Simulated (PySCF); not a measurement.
titanium atom (Ti), triplet.

Here is a job for PySCF.
```python
from pyscf import gto, scf, dft

mol = gto.M(
    atom='''
Ti    0.00000000    0.00000000    0.00000000
''',
    basis='aug-cc-pvdz',
    spin=2,
    verbose=4,
)

mf = dft.UKS(mol)
mf.xc = 'bhandhlyp'
mf.grids.atom_grid = (99, 590)
mf.grids.prune = None
mf.kernel()
```

Task: What does this run give for the total energy, dipole moment, <S^2>, HOMO energy?

Result: 
- total energy: -849.3498 Eh
- dipole moment: 0.00 D
- <S^2>: 2.004
- HOMO energy: -5.25 eV

These values belong to the state on which the SCF converged, which isn't shown to be the lowest.
